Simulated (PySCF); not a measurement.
A side-by-side comparison of computed properties.

First species: C4H6O3.
Cartesian coordinates in Å at the GFN2-xTB level; atoms count from 1:
```xyz
13
C4H6O3 angstrom
C      2.1945    0.3051    0.1465
O      0.7723    0.3116    0.1369
C      0.1520   -0.7529   -0.3606
O      0.6945   -1.7158   -0.8363
C     -1.3427   -0.6172   -0.2829
C     -1.9924    0.6819   -0.5239
O     -1.8926    0.1412    0.7512
H      2.5643   -0.6753   -0.1588
H      2.5492    1.0701   -0.5451
H      2.5213    0.5394    1.1588
H     -1.8690   -1.5315   -0.5436
H     -2.9844    0.6961   -0.9614
H     -1.3715    1.5478   -0.7212
```

Second species: C7H9NO2.
Cartesian coordinates in Å at the GFN2-xTB level; atoms count from 1:
```xyz
19
C7H9NO2 angstrom
C      3.2538   -0.3350    0.1476
C      1.8869   -0.8161   -0.2527
O      1.6349   -1.8841   -0.7370
O      0.9604    0.1207    0.0209
C     -0.3959   -0.1788   -0.2456
C     -1.1022    0.7640   -1.2328
C     -2.2426    0.9499   -0.2213
C     -1.3663    0.2877    0.8669
C     -1.9754   -0.7474    1.6493
N     -2.4718   -1.5848    2.2495
H      4.0098   -0.8818   -0.4075
H      3.3425    0.7331   -0.0257
H      3.3898   -0.5275    1.2104
H     -0.4917   -1.2397   -0.4952
H     -1.3661    0.3320   -2.1941
H     -0.5240    1.6722   -1.3879
H     -2.5445    1.9736   -0.0168
H     -3.1226    0.3559   -0.4588
H     -0.8846    1.0154    1.5233
```

Levels: PBE0/pcSseg-1 for dipole moment, HOMO energy, LUMO energy and HOMO–LUMO gap; GFN2-xTB for rotational constant A and rotational constant C. Geometries: GFN2-xTB. All species are isolated and taken at one optimised geometry, non-relativistic unless stated. Electronic properties by PySCF.

The conformers computed, where there is a choice (atom-mapped SMILES and torsion angles):
- `[CH3:1][O:2][C:3](=[O:4])[C@@H:5]1[CH2:6][O:7]1`: C1–O2–C3–O4 -2°, O2–C3–C5–C6 38°
- `[CH3:1][C:2](=[O:3])[O:4][C@@H:5]1[CH2:6][CH2:7][C@H:8]1[C:9]#[N:10]`: C1–C2–O4–C5 -178°, C2–O4–C5–C6 -121°

(1) Which has the higher LUMO energy?

(2) Which of the two has the higher rotational constant C, and by how much?

(3) Which has the higher rotational constant A?

(4) Which has the higher HOMO–LUMO gap?

(5) Which has the higher dipole moment?

(6) Which of the two has the higher HOMO energy, and by how much?

Results:

(1) The second: 0.04 eV against -0.18 eV, a difference of 0.22 eV.

(2) The first: 1.618 GHz against 0.693 GHz, a difference of 0.925 GHz.

(3) The first: 5.380 GHz against 2.190 GHz, a difference of 3.190 GHz.

(4) The second: 8.38 eV against 7.81 eV, a difference of 0.57 eV.

(5) The second: 5.08 D against 2.08 D, a difference of 3.00 D.

(6) The first: -7.99 eV against -8.34 eV, a difference of 0.35 eV.

On the first: A dipole of 2.08 D is allowed in C1, and pure rotational transitions are dipole-allowed. The dipole equals about 6.9 × 10⁻³⁰ C·m (1 D = 3.33564 × 10⁻³⁰ C·m).

On the second: The dipole matches unit charges of opposite sign 1.06 Å apart (1 e·Å = 4.8032 D).

Of two timed runs behind this (PBE0/pcSseg-1 NMR shielding; inputs of 13 to 19 atoms), the shorter took 23 s of wall time and the longer 61 s, on one thread of Intel Xeon Platinum 8488C (where recorded). Some hosts were shared with other jobs, which can slow a run.
